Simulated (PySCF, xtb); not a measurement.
B(Cl)(OH)2(NH3) (BClH5NO2), SMILES N.OB(O)Cl (of its parts, which are bonded in the computed structure), neutral, multiplicity 1.

The structure is a stationary point at B3LYP-D3(BJ)/def2-SVP. The structure was generated by enumeration; whether it is a known compound was not checked. The values are those of a single conformer.

The numbers are results of IEF-PCM-ωB97X/def2-SVP (PySCF 2.14.0), not measurements.

The values are the electrostatic part of the solvation free energy, E(continuum) − E(gas) at the gas-phase geometry, in a cavity of scaled van der Waals radii (PySCF's table); cavitation and dispersion terms are not included. In vacuum the orbital gap is 12.81 eV. The dipole moment in vacuum is 4.37 D.

Computed values in water (ε = 78.36), 2-propanol (ε = 19.26), tetrahydrofuran (ε = 7.43):
```
solvent              ε  ΔG(elec) (kcal/mol)  dipole (D)  gap (eV)
---------------  -----  -------------------  ----------  --------
water            78.36                -16.7        5.16     14.19
2-propanol       19.26                -15.7        5.12     14.12
tetrahydrofuran   7.43                -13.8        5.03     13.98
```

For comparison, GFN2-xTB/ALPB(water) (xtb, at the GFN2-xTB geometry, all terms of that model) gives -18.3 kcal/mol.
